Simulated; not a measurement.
`C[O][GeH2][C]#N` + `BO` → `BOC#N` + `C[O][GeH3]` at 500 K and 1 bar (substitution at a C–Ge bond).

Isolated molecules relaxed with PBE0-D4/def2-TZVP; ΔE leaves out vibrations. CCSD(T)/CBS is the MP2 limit (def2-TZVPP, def2-QZVPP) plus CCSD(T) − MP2 in def2-TZVPP, frozen cores. This one scheme is used for every species. For Ge outer-core shells are correlated without core-valence functions, which leaves a few kJ/mol of doubt a bond. Scalar relativity is left out up to krypton. One conformer a species, not always the lowest.

| species | CCSD(T)/CBS energy (Eh) | H − E (kJ/mol) | S (J/(mol·K)) |
| --- | --- | --- | --- |
| `C[O][GeH2][C]#N` | -2285.08390 | 219.8 | 423.0 |
| `BO` | -101.80414 | 113.6 | 256.0 |
| `BOC#N` | -193.90056 | 118.5 | 310.8 |
| `C[O][GeH3]` | -2192.93708 | 206.9 | 357.8 |

H − E and S are ideal-gas, rigid-rotor, harmonic terms from PBE0-D4/def2-TZVP, for one conformer and one mirror image of each species. 1 Eh = 2625.50 kJ/mol, R = 8.31446 J/(mol·K).

By hand: ΔE, ΔH, ΔS and ΔG.

ΔE = (-193.90056) + (-2192.93708) − (-2285.08390) − (-101.80414) = 0.05040 Eh = 132.3 kJ/mol. Δ(H − E) = 118.5 + 206.9 − 219.8 − 113.6 = -8.0, so ΔH = 124.3 kJ/mol. ΔS = 310.8 + 357.8 − 423.0 − 256.0 = -10.4 J/(mol·K). ΔG = 124.3 − 500 × (-10.4)/1000 = 129.5 kJ/mol.

By hand: the equilibrium constant, and the temperature at which ΔG would vanish if ΔH and ΔS stayed fixed.

log₁₀ K = −ΔG/(RT ln 10) = -13.5. ΔH and −TΔS have one sign here, so there is no such temperature.

The number of gas molecules stays the same, so ΔS is small and ΔH decides. A doubt of 5 kJ/mol in ΔE shifts log₁₀ K by 0.5 here. Other conformers and mirror images would add mixing entropy, several J/(mol·K) or more a flexible species. Modes under 60 cm⁻¹, often nearly free rotors, make the harmonic entropy too high. These are equilibria of isolated gas molecules and say nothing of rates. Largest T1 diagnostic: 0.016 (customary marks: 0.02 for closed shells, 0.045 for open ones).

ΔS is within the doubt of such terms, so its sign, and with it that verdict, could turn.

Wall times of runs on species here (5 to 10 atoms): PBE0-D4/def2-TZVPP single point (4 runs), 0.65 to 2.5 s each on 2 to 4 threads; PBE0-D4/def2-TZVP relaxation (4 runs), 3.9 to 18 s each on 2 to 4 threads; MP2/def2-QZVPP single point (3 runs), 9 to 19 s each on 2 to 4 threads; CCSD(T)/def2-TZVPP single point (4 runs), 2.5 s to 1.9 min each on 2 to 4 threads; CCSD(T)/def2-QZVPP single point, 37 s on 2 threads; PBE0-D4/def2-TZVP vibrational analysis (4 runs), 13 s to 2.3 min each on 2 to 4 threads. The processor was Arm Neoverse V1 (where recorded). Some hosts were shared, so the times are rough. The program was a development build.
